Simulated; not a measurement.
Fm3+, 97 electrons, occupied as [Rn] 5f10 6d1 (not the ground configuration). All-electron calculation, scalar-relativistic Kohn-Sham, PBEsol, spin-unpolarised, spherical densities, finite nucleus; Fermi nuclear charge, rms radius 5.89 fm (estimated from 0.836 A^(1/3) + 0.57 fm). Program: a radial shooting solver on a logarithmic mesh with Libxc functionals.

Local quantities along the radius. ELF = 1/(1 + alpha^2) is the electron localisation function; alpha = (tau - tau_W)/tau_unif compares the Pauli kinetic energy density with that of the uniform gas. tau is taken from the large components.

```
   r/bohr * ELF (the largest magnitude, 1, reaches the edge; | marks zero)
0.0005029 |                                                      *
0.0005901 |                                                      *
0.0006925 |                                                      *
0.0008127 |                                                      *
0.0009537 |                                                      *
  0.00111 |                                                      *
 0.001303 |                                                      *
 0.001529 |                                                      *
 0.001794 |                                                      *
 0.002106 |                                                      *
 0.002471 |                                                      *
   0.0029 |                                                      *
 0.003403 |                                                      *
 0.003993 |                                                      *
 0.004649 |                                                     *
 0.005455 |                                                     *
 0.006402 |                                                    *
 0.007512 |                                                  *
 0.008816 |                                             *
  0.01035 |                                      *
  0.01214 |                            *
  0.01425 |                    *
  0.01672 |                 *
  0.01946 |                   *
  0.02284 |                         *
   0.0268 |                                 *
  0.03145 |                                       *
  0.03691 |                                        *
  0.04332 |                                     *
  0.05083 |                             *
  0.05965 |                    *
     0.07 |                   *
   0.0815 |                         *
  0.09564 |                                  *
   0.1122 |                                      *
   0.1317 |                                 *
   0.1546 |                      *
   0.1814 |                 *
   0.2128 |                         *
   0.2498 |                                    *
   0.2931 |                                      *
   0.3412 |                                *
   0.4004 |                   *
   0.4699 |                *
   0.5514 |                           *
   0.6471 |                                  *
   0.7594 |                               *
   0.8912 |                         *
    1.046 |                       *
    1.227 |                         *
    1.429 |                            *
    1.677 |                            *
    1.968 |                      *
    2.309 |            *
     2.71 |    *
     3.18 |*
    3.731 *
    4.379 *
    5.139 *
    5.982 *
     7.02 *
```

On this mesh the ELF has minima near r = 0.017, 0.070, 0.18, 0.47, 1.0 bohr, which separate the shells, and maxima near 0.037 (0.75), 0.11 (0.70), 0.29 (0.71), 0.65 (0.64), 1.4 (0.54).

Run time: the run behind this took 0.25 s of wall time on one thread of Arm Neoverse N1. The host was shared with other jobs.
